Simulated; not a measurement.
One change: `N=[C](N)[GeH3]` becomes `N=C(N)[SiH2]Cl`.

PBE0-D4/def2-TZVP geometries, multiplicity 1. Each molecule was computed in one conformer, which needn't be the lowest.

Scalar relativity is left out up to krypton.

| property | `N=[C](N)[GeH3]` |
| --- | --- |
| HOMO–LUMO gap (PBE/def2-TZVPP) / eV | 5.10 |
| HOMO energy (B3LYP/def2-TZVPP) / eV | -6.93 |
| HOMO–LUMO gap (B3LYP/def2-TZVPP) / eV | 6.91 |
| size of the dipole moment (B3LYP/def2-TZVPP) / D | 3.20 |
| LUMO energy (PBE0/def2-TZVPP) / eV | 0.23 |
| HOMO–LUMO gap (ωB97M-V/def2-TZVPP) / eV | 11.52 |

(1) What does the change do to each property? (Best estimate.)

Results:

(1) The program gave:
| property | `N=C(N)[SiH2]Cl` | shift |
| --- | --- | --- |
| HOMO–LUMO gap (PBE/def2-TZVPP) / eV | 4.97 | -0.13 |
| HOMO energy (B3LYP/def2-TZVPP) / eV | -7.08 | -0.15 |
| HOMO–LUMO gap (B3LYP/def2-TZVPP) / eV | 6.75 | -0.16 |
| size of the dipole moment (B3LYP/def2-TZVPP) / D | 2.71 | -0.49 |
| LUMO energy (PBE0/def2-TZVPP) / eV | -0.11 | -0.34 |
| HOMO–LUMO gap (ωB97M-V/def2-TZVPP) / eV | 11.58 | 0.06 |

With PBE0 the HOMO falls by 0.15 eV and the LUMO falls by 0.34 eV, so the gap narrows by about 0.19 eV. PBE moves the HOMO by -0.22 eV and ωB97M-V by -0.13 eV. Dipoles are sizes alone; their direction can turn.

B3LYP here is the variant with VWN-RPA as its local correlation; programs differ in this.

Positive LUMOs are unbound, so they and the gaps depend on the basis.

Wall times of runs on species here (10 atoms): PBE0-D4/def2-TZVPP single point (2 runs), 2.6 to 3.1 s each; wB97M-V/def2-TZVPP single point (2 runs), 10 to 12 s each; PBE0-D4/def2-TZVP relaxation (2 runs), 26 to 34 s each. They ran on 4 threads of Arm Neoverse V1. The hosts were shared, so the times are rough. The program was a development build.
